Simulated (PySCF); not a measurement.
# A failing input for Xe

```python
from pyscf import gto, dft

mol = gto.M(
    atom='Xe 0 0 0',
    basis='sapporo-dkh3-dzp-2012',
    charge=0,
    spin=0,
    verbose=4,
)
mf = dft.RKS(mol, xc='m11')
mf = mf.sfx2c1e()
mf.kernel()
mf.stability(internal=True, external=True)
mf.dip_moment()
print('orbital energies (hartree):', mf.mo_energy[..., max(0, mol.nelec[1]-3):mol.nelec[0]+3].round(4))
```

```bash
$ OMP_NUM_THREADS=1 python input.py
```

The log, shortened:

```
[earlier lines left out]
XC functionals = m11
Traceback (most recent call last):
  File "input.py", line 12, in <module>
    mf.kernel()
  File "<string>", line 2, in kernel
  File "pyscf/scf/hf.py", line 2089, in scf
    self.dump_flags()
  File "pyscf/x2c/x2c.py", line 695, in dump_flags
    super().dump_flags(verbose)
  File "pyscf/dft/rks.py", line 556, in dump_flags
    return KohnShamDFT.dump_flags(self, verbose)
           ^^^^^^^^^^^^^^^^^^^^^^^^^^^^^^^^^^^^^
  File "pyscf/dft/rks.py", line 367, in dump_flags
    log.info(textwrap.indent('\n'.join(self._numint.libxc.xc_reference(self.xc)), '    '))
                                       ^^^^^^^^^^^^^^^^^^^^^^^^^^^^^^^^^^^^^^^^
  File "pyscf/dft/libxc.py", line 301, in xc_reference
    xc = _get_xc(xc_code)
         ^^^^^^^^^^^^^^^^
  File "pyscf/dft/libxc.py", line 1435, in _get_xc
    return _get_system_xc(xc_code, spin, omega)
           ^^^^^^^^^^^^^^^^^^^^^^^^^^^^^^^^^^^^
  File "pyscf/dft/libxc.py", line 1426, in _get_system_xc
    return XCFunctionalCache(xc_code, spin, omega)
           ^^^^^^^^^^^^^^^^^^^^^^^^^^^^^^^^^^^^^^^
  File "pyscf/dft/libxc.py", line 1279, in __init__
    self.hyb, fn_facs = parse_xc(xc_code)
                        ^^^^^^^^^^^^^^^^^
  File "pyscf/dft/libxc.py", line 686, in parse_xc
    parse_token(token, 'compound XC', search_xc_alias=True)
  File "pyscf/dft/libxc.py", line 637, in parse_token
    raise KeyError(f"LibXCFunctional: name '{key}' not found.")
KeyError: "LibXCFunctional: name 'M11' not found."
```

**Question.** Which setting is at fault, why, and what does a mended input give?

**Answer.** The functional (m11): PySCF cannot read this functional name; any valid name cures it, and the edit below uses another functional. With this edit
```diff
- mf = dft.RKS(mol, xc='m11')
+ mf = dft.RKS(mol, xc='scan')
```
the run finishes: E(SCF) = -7446.696134 Eh, 5 cycles, internal stable; real -> complex stable; RHF/RKS -> UHF/UKS stable.
